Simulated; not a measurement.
The gradient vanishes at this geometry of H4S2Si2 (drawn as [SiH2]1[SiH2]SS1) (point group C2v).

```xyz
8

Si     1.3036    -0.2245     0.0000
Si    -1.3036    -0.2245     0.0000
S     -1.0319     1.9793     0.0000
S      1.0319     1.9793     0.0000
H      2.8012     0.0242     0.0000
H      1.3907    -1.7791     0.0000
H     -1.3907    -1.7791     0.0000
H     -2.8012     0.0242     0.0000
```
Charge 0, spin multiplicity 1.

Problem. Is this stationary point a minimum or a saddle point for PBE/def2-TZVP, restricted? Give the evidence from the Hessian.

Solution. Saddle of order 2, 1194i, 636i cm⁻¹. Vibrational wavenumbers (cm⁻¹): 1194i, 636i, 159, 256, 264, 338 (the lowest ones). The lowest imaginary mode moves mainly H7, H6. Stepping along it and relaxing lowers the energy by 362.9 kJ/mol: the bonds are kept (that point against this one: Si–Si 2.34 against 2.61 Å; S–S 2.15 against 2.06 Å; sorted bond angles differing by up to 64°), and the point group is then C2v (first-order saddle, 67i cm⁻¹). Further pushes lead 4.74 kJ/mol lower still, to a minimum (same bonds; C2).
